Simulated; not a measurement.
All-electron atom: Th3+ in [Rn] 6d(up 0.5, down 0.5) 7s(up 0, down 0) (fractional occupations, a model configuration).

All-electron calculation, scalar-relativistic Kohn-Sham, SCAN, spin-polarised, spherical densities, finite nucleus; meta-GGA in the generalised Kohn-Sham scheme; Fermi nuclear charge, rms radius 5.7848 fm. Program: a radial shooting solver on a logarithmic mesh with Libxc functionals.

Energy parts (hartree):
total: -26436.1045
kinetic: 30783.0943
electron-nucleus: -66565.0630
Hartree: 9800.1526
exchange-correlation: -454.2884

Orbitals (lengths in bohr, moments of r in powers of bohr):
| orbital | occ. | eigenvalue (hartree) | <r^2> |
|---|---|---|---|
| 1s | 2 | -4044.426 | 0.0002786 |
| 2s | 2 | -751.9900 | 0.004170 |
| 2p | 6 | -629.6707 | 0.003689 |
| 3s | 2 | -189.6811 | 0.02669 |
| 3p | 6 | -155.3713 | 0.02841 |
| 3d | 10 | -124.4258 | 0.02367 |
| 4s | 2 | -48.61211 | 0.1240 |
| 4p | 6 | -37.34785 | 0.1439 |
| 4d | 10 | -25.58829 | 0.1580 |
| 4f | 14 | -13.04546 | 0.1611 |
| 5s | 2 | -11.37702 | 0.5451 |
| 5p | 6 | -7.95304 | 0.6908 |
| 5d | 10 | -4.21802 | 0.9792 |
| 6s | 2 | -2.53663 | 2.627 |
| 6p | 6 | -1.68366 | 3.770 |
| 6d | 1 | -0.82335 | 7.410 |

The highest occupied level is 6d at -22.404 eV. The density falls to 0.001 e/bohr^3 at r = 3.88 bohr.

Empty levels of this run are not shown, since the potential may be unsettled where no density lies.

Cost: the calculation behind this took 0.3 s of wall time on one thread (processor not recorded).
